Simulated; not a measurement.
A set of 12 reactions (group exchange), with CCSD(T)/CBS values in kJ/mol:

| reaction | ΔE |
| --- | --- |
| `N[SiH]([SiH3])[SeH]` + `CS[SiH3]` → `CS[SiH2][SeH]` + `N[SiH2][SiH3]` | 3.7 |
| `[SeH][SiH]1[NH][AlH]1` + CH₄ → `C[SiH]1[NH][AlH]1` + H₂Se | 85.0 |
| `F[SiH](S)[GeH3]` + CH₄ → `C[SiH](F)[GeH3]` + H₂S | 67.4 |
| `C=[CH][AlH][NH2]` + CH₄ → `C=[CH][AlH][CH3]` + NH₃ | 101.2 |
| `CC[AsH][SiH3]` + SiH₄ → `[SiH3]C[AsH][SiH3]` + CH₄ | -50.6 |
| `F[SiH](F)O[SiH2]S` + CH₄ → `C[SiH](F)F` + `O[SiH2]S` | 129.4 |
| `C[O][AlH][GeH3]` + `ClCCl` → `C[O][AlH][Cl]` + `Cl[CH2][GeH3]` | -195.6 |
| `[OH][In]([Br])[Br]` + `FC(F)F` → `[OH][InH][Br]` + `FC(F)(F)Br` | 209.0 |
| `[F][GeH2][CH2]Cl` + `C#C` → `C#[C][GeH2][CH2]Cl` + H–F | 32.8 |
| `[F][Hf]([F])([Cl])[Cl]` + `C=C(O)CS` → `[OH][Hf]([F])([Cl])[Cl]` + `C=C(F)CS` | 49.9 |
| `FCBCl` + `[SnH4]` → `FC[BH][SnH3]` + HCl | 92.9 |
| `B[SiH](C)B[SiH3]` + `C=O` → `O=CB[SiH3]` + `B[SiH2]C` | -6.8 |

Calculated with an electronic-structure code (gas phase, PBE0-D4/def2-TZVP geometries, no zero-point term in ΔE). CBS: MP2 limit from def2 TZ/QZ plus the TZ coupled-cluster correction, frozen cores. This one scheme is used for every species. DFT in def2-TZVPP. B3LYP here is the variant with VWN-RPA as its local correlation; programs differ in this. Elements past krypton have def2 core potentials. For As, Br, Ge, Hf, In, Se, Sn outer-core shells are correlated without core-valence functions, which leaves a few kJ/mol of doubt a bond. Scalar relativity is left out up to krypton. One conformer a species, not always the lowest.

Q: Give the mean, mean absolute and largest difference (level minus CCSD(T)/CBS, kJ/mol) for: PBE-D4, r2SCAN-D4, B3LYP-D4, ωB97X-V, B2PLYP, PBE, r2SCAN, B3LYP, HF/def2-TZVPP, CCSD(T)/def2-TZVPP, HF/def2-QZVPP, MP2/def2-QZVPP, SCS-MP2/def2-QZVPP, HF/CBS(def2). (Best estimate.)

A: The calculation gave: 
```csv
level,mean,mean absolute,largest
PBE-D4,-0.1,7.9,24.7
r2SCAN-D4,1.0,5.5,-14.8
B3LYP-D4,2.2,4.1,11.7
ωB97X-V,0.3,4.7,13.0
B2PLYP,1.6,3.9,11.5
PBE,-0.2,9.0,25.3
r2SCAN,1.0,5.9,-14.8
B3LYP,2.0,5.9,19.1
HF/def2-TZVPP,6.2,11.2,26.8
CCSD(T)/def2-TZVPP,-0.3,1.9,5.5
HF/def2-QZVPP,6.6,11.6,27.2
MP2/def2-QZVPP,0.1,3.8,-9.9
SCS-MP2/def2-QZVPP,1.0,3.1,-8.0
HF/CBS(def2),6.7,11.6,27.6
```

The largest T1 diagnostic in the set is 0.021, for `O=CB[SiH3]` (customary mark 0.02).

CCSD(T)/CBS is a level of theory with its own doubt, and the functionals carry their triple-zeta basis error, so these figures describe this set and don't rank the functionals.

Wall times of runs on species here (2 to 15 atoms): PBE-D4/def2-TZVPP single point (44 runs), 0.2 to 6 s each on 2 to 4 threads; B3LYP-D4/def2-TZVPP single point (44 runs), 0.25 to 11 s each on 2 to 4 threads; wB97X-V/def2-TZVPP single point (44 runs), 0.4 to 15 s each on 2 to 4 threads; CCSD(T)/def2-QZVPP single point (15 runs), 0.75 to 44 s each on 2 to 4 threads, plus one NVIDIA H100 GPU for 4 of the runs; PBE0-D4/def2-TZVP relaxation (44 runs), 0.6 to 95 s each on 2 to 4 threads; PBE0-D4/def2-TZVP vibrational analysis (33 runs), 1.2 s to 3.9 min each on 2 to 4 threads. They ran on various AMD EPYC, Arm Neoverse and Intel Xeon processors (where recorded). Some hosts and some GPUs were shared, and the program was a development build.
